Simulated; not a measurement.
Ideal-gas functions of CH₄Cl₂Ge, SMILES `[CH3][GeH]([Cl])[Cl]` at 298.15 K and 1 bar, from a frequency run at PBE0-D4/def2-TZVP.

Molar mass 159.56 g/mol, point group Cs (symmetry number 1), electronic degeneracy 1, moments of inertia 142.406, 237.928, 332.913 u Å². Harmonic wavenumbers (cm⁻¹, unscaled): 127, 144, 160, 182, 417, 430, 625, 658, 704, 823, 857, 1267, 1444, 1448, 2180, 3069, 3167, 3173.

Use S(trans) = R[1.5 ln M + 2.5 ln T − 1.1517]; rotational temperatures θ = 24.2544 K / I; S(rot) = R[ln(√π/σ · √(T³/θAθBθC)) + 1.5]; for each mode x = 1.438777 ν̃/T, S = R[x/(eˣ − 1) − ln(1 − e⁻ˣ)] and H = RT x/(eˣ − 1); 1 cm⁻¹ = 0.0119627 kJ/mol; R = 8.31446 J/(mol·K).

Q: By hand: the entropy, in J/(mol·K).

A: Translation 172.1. Rotation: θ = 0.1703, 0.1019, 0.0729 K, giving 116.0. Vibration, mode by mode: 12.51, 11.51, 10.67, 9.66, 3.77, 3.59, 1.71, 1.51, 1.26, 0.79, 0.69, 0.13, 0.06, 0.06, 0.00, 0.00, 0.00, 0.00, in all 57.9. Electronic 0.0. Sum 346.0 J/(mol·K).

Q: By hand: H − E and G − E in kJ/mol, counted from the electronic energy.

A: Zero-point energy ½ × 20875 × 0.0119627 = 124.9; thermal vibration 9.7; translation, rotation and pV give 4 RT = 9.9. H − E = 144.5 kJ/mol, and G − E = 144.5 − 298.15 × 346.0/1000 = 41.3 kJ/mol.

Vibration gives 17 % of the entropy, 24.0 J/(mol·K) of it from the modes under 150 cm⁻¹: soft modes count most, and the harmonic formula is weakest for them.

Wall times of runs on this molecule (8 atoms): PBE0-D4/def2-TZVP relaxation, 5.5 s; PBE0-D4/def2-TZVP vibrational analysis, 40 s. They ran on 4 threads of AMD EPYC 9R45. The hosts were shared with other jobs. The program was a development build.
